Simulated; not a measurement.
Consider the cleavage of the Si–Sb bond: `[CH3][Sb]([SiH3])[SH]` + `[OH][Mg][F]` → `[F][Mg][O][SiH3]` + `[CH3][SbH][SH]`.

Computed with an electronic-structure code on PBE0-D4/def2-TZVP structures; ΔE is electronic, products minus reactants. CBS: MP2 limit from def2 TZ/QZ plus the TZ coupled-cluster correction, frozen cores. DFT in def2-TZVPP. def2 core potentials past Kr. For Mg, Sb outer-core shells are correlated without core-valence functions, which leaves a few kJ/mol of doubt a bond. One conformer a species, not always the lowest.

`[CH3][Sb]([SiH3])[SH]`:

```xyz
11

C     1.093    1.115   -0.923
Sb    0.551    0.772    1.142
Si   -0.228   -1.642    0.713
S    -1.714    1.658    1.017
H     0.328    0.726   -1.593
H     2.046    0.623   -1.126
H     1.200    2.189   -1.072
H    -0.942   -2.166    1.906
H     0.932   -2.528    0.414
H    -1.151   -1.652   -0.457
H    -2.115    0.905   -0.021
```

`[OH][Mg][F]`:

Cartesian coordinates in Å:
```
O 0.385 -0.872 0.520
Mg -0.304 0.502 -0.323
F -1.039 1.849 -1.165
H 0.958 -1.479 0.968
```

`[F][Mg][O][SiH3]`:

```xyz
7

F    -1.776    0.783   -3.411
Mg   -0.985    0.434   -1.892
O    -0.179    0.078   -0.343
Si    0.552   -0.243    1.060
H     1.086    1.001    1.688
H    -0.393   -0.871    2.029
H     1.696   -1.182    0.869
```

`[CH3][SbH][SH]`:

```xyz
8

C     0.594   -0.996    0.009
Sb   -0.240    0.524    1.289
S    -0.069    2.374   -0.276
H     1.661   -0.809   -0.100
H     0.116   -0.979   -0.970
H     0.443   -1.972    0.473
H    -1.855    0.115    0.886
H    -0.649    1.743   -1.310
```

CCSD(T)/CBS gives -20.0 kcal/mol.

Question: Another level gave -20.0 kcal/mol. Which?
A. PBE-D4/def2-TZVPP
B. CCSD(T)/def2-TZVPP
C. PBE0-D4/def2-TZVPP
D. r2SCAN/def2-TZVPP

Answer: D. r2SCAN -20.0, PBE-D4 -15.1, CCSD(T)/def2-TZVPP -21.4, PBE0-D4 -16.9 kcal/mol.

Largest T1 diagnostic among the species: 0.013.

In def2-TZVPP, CCSD(T) changes the Hartree–Fock value by +6.7 kcal/mol (the triples alone add +1.1 kcal/mol) and MP2 changes it by +7.7 kcal/mol. The D4 term adds +2.3 kcal/mol with B3LYP and +1.3 kcal/mol with PBE0; it sums over pairs of atoms, weighted by their polarisabilities, and B3LYP, whose exchange is more repulsive, gets the larger term. From PBE to PBE0 (25 % exact exchange), in def2-TZVPP and without D4, ΔE moves by −1.6 kcal/mol.

B3LYP here is the variant with VWN-RPA as its local correlation; programs differ in this.

CCSD(T)/CBS has its own doubt, a few kJ/mol and more with outer-core shells, so smaller differences from it don't rank the levels.

Wall times of runs on species here (4 to 11 atoms): PBE-D4/def2-TZVPP single point (4 runs), 0.65 to 2.9 s each on 2 to 4 threads; PBE0-D4/def2-TZVPP single point (4 runs), 0.6 to 3.8 s each on 2 to 4 threads; PBE0-D4/def2-TZVP relaxation (4 runs), 7 to 39 s each on 2 to 4 threads; PBE0-D4/def2-TZVP vibrational analysis (3 runs), 8 s to 2.2 min each on 2 threads; CCSD(T)/def2-TZVPP single point (4 runs), 2.8 s to 3.8 min each on 2 to 4 threads. They ran on Arm Neoverse V1 or Arm Neoverse V2 (where recorded). Some hosts were shared, and the program was a development build.
